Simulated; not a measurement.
Reactions of C₂H₈ClNOSi, SMILES `CN[SiH](Cl)OC`.

Program: an electronic-structure code. Geometries: PBE0-D4/def2-TZVP. ΔE: electronic, gas phase. CCSD(T)/CBS is the MP2 limit (def2-TZVPP, def2-QZVPP) plus CCSD(T) − MP2 in def2-TZVPP, frozen cores. This one scheme is used for every species, atoms too. DFT in def2-TZVPP. No spin–orbit coupling; open shells (•) take unrestricted orbitals. Spin–orbit coupling would lower the free atoms: a little for C, Cl, O, Si. Elements past krypton have def2 core potentials. Bonds to I are less sure, by a few kJ/mol each and by 10 to 20 or more in all where they break to atoms, as the def2 sets lack core-valence functions. One conformer a species, not always the lowest.

```
                                            reaction  MP2/CBS(def2) (kcal/mol)  r2SCAN-D4 (kcal/mol)
`CN[SiH](Cl)OC` → `[CH2]` (triplet) + `CO[SiH](N)Cl`                      97.5                  89.7
`CN[SiH](Cl)OC` + SiH₄ → `CN[SiH]([SiH3])Cl` + CH₃OH                      29.2                  27.3
        `CN[SiH](Cl)OC` + H–F → `CN[SiH](F)OC` + HCl                      -9.1                 -11.5
      `CN[SiH](Cl)OC` + HI → `CO[SiH](Cl)I` + CH₃NH₂                      -4.8                  -2.3
     `CN[SiH](Cl)OC` + H₂S → `CO[SiH](S)Cl` + CH₃NH₂                       2.5                   2.3
    `CN[SiH](Cl)OC` + HCl → `CO[SiH](Cl)Cl` + CH₃NH₂                      -8.9                  -8.8
 `CN[SiH](Cl)OC` + `CNC` → `CN(C)C` + `CO[SiH](N)Cl`                      -6.2                  -5.4
  `CN[SiH](Cl)OC` + CH₃SH → `CO[SiH](Cl)SC` + CH₃NH₂                       1.3                   1.6
 `CN[SiH](Cl)OC` → 2 C• + Cl• + 8 H• + N• + O• + Si•                    1270.3                1249.3
```

(1) Give the CCSD(T)/CBS values in the same order. (An estimate is asked.)

Largest T1 diagnostic: 0.012, for Si•.

## Answers

(1) The calculation gave: 95.0, 27.8, -10.7, -2.9, 3.0, -8.1, -5.4, 2.1, 1250.9 kcal/mol.

Wall-clock times of runs on species here (2 to 14 atoms): PBE0-D4/def2-TZVPP single point (19 runs), 0.15 to 7 s each on 2 to 4 threads, plus one NVIDIA H100 GPU for 3 of the runs; PBE0-D4/def2-TZVP vibrational analysis (16 runs), 1.2 s to 6.6 min each on 2 to 4 threads, plus one NVIDIA H100 GPU for one of the runs. They ran on various AMD EPYC, Arm Neoverse and Intel Xeon processors (where recorded). Some hosts and some GPUs were shared with other jobs. The program was a development build.
